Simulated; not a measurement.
Mulliken charges of `N[SiH2]C(=O)[SeH]` from B3LYP/def2-TZVPP (PBE0-D4/def2-TZVP geometry).

```csv
atom,x (Å),y (Å),z (Å),charge (e)
N1,-1.881,-0.409,0.262,-0.375
Si2,-0.275,0.091,0.524,0.343
C3,0.890,-0.100,-1.003,0.087
O4,0.560,-0.527,-2.069,-0.234
Se5,2.757,0.475,-0.715,-0.051
H6,-2.098,-1.390,0.180,0.143
H7,-2.494,0.143,-0.316,0.143
H8,0.343,-0.732,1.593,-0.048
H9,-0.242,1.534,0.864,-0.048
H10,2.522,0.863,0.684,0.039
```

Q: By hand: the dipole of these point charges (1 e Å = 4.8032 D).

A: Σ q r = (-0.146, 0.092, 0.404) e Å, of length 0.439 e Å = 2.11 D.

Q: How does the dipole of the full density compare? (Estimate.)

A: Computed: (-0.362, 0.018, 0.350) e Å, 2.42 D; the point charges give 0.87 times that, at 28° from its direction.

Point charges leave out the atoms' own dipoles, such as those of lone pairs, and Mulliken's split depends on the basis, so the two needn't agree.

B3LYP here is the variant with VWN-RPA as its local correlation; programs differ in this.

Wall-clock times of runs on this molecule (10 atoms): PBE0-D4/def2-TZVPP single point, 2.7 s; PBE0-D4/def2-TZVP relaxation, 65 s. They ran on 4 threads of Intel Xeon Platinum 8488C. The hosts were shared, so the times are rough. The program was a development build.
